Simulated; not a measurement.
Reaction (formal hydrolysis of the Si–Cl bond): `O[Si@H](Cl)C[Si@H](O)Cl` + H₂O → `O[SiH](O)C[SiH](O)Cl` + HCl

Calculated with an electronic-structure code (gas phase, PBE0-D4/def2-TZVP geometries, no zero-point term in ΔE). CBS: MP2 limit from def2 TZ/QZ plus the TZ coupled-cluster correction, frozen cores. This one scheme is used for every species. DFT in def2-TZVPP. One conformer a species, not always the lowest.

| level | ΔE (kcal/mol) |
| --- | --- |
| PBE0-D4 | -2.8 |
| HF/def2-TZVPP | -4.5 |
| CCSD(T)/def2-TZVPP | -4.9 |
| HF/CBS(def2) | -4.5 |

(1) What does CCSD(T)/CBS give? (Estimate.)

Largest T1 diagnostic among the species: 0.011.

Results:

(1) The program gave: -3.5 kcal/mol. The listed levels differ from it by 0.7, -1.0, -1.4, -1.0 kcal/mol.

CCSD(T)/CBS has its own doubt, a few kJ/mol and more with outer-core shells, so smaller differences from it don't rank the levels.

Wall times of runs on species here: PBE0-D4/def2-TZVP relaxation (4 runs), 0.65 to 84 s each. They ran on 2 threads of AMD EPYC 7R13 (where recorded), plus one NVIDIA H100 GPU for 2 of the runs. Some shared hosts and GPUs; development build.
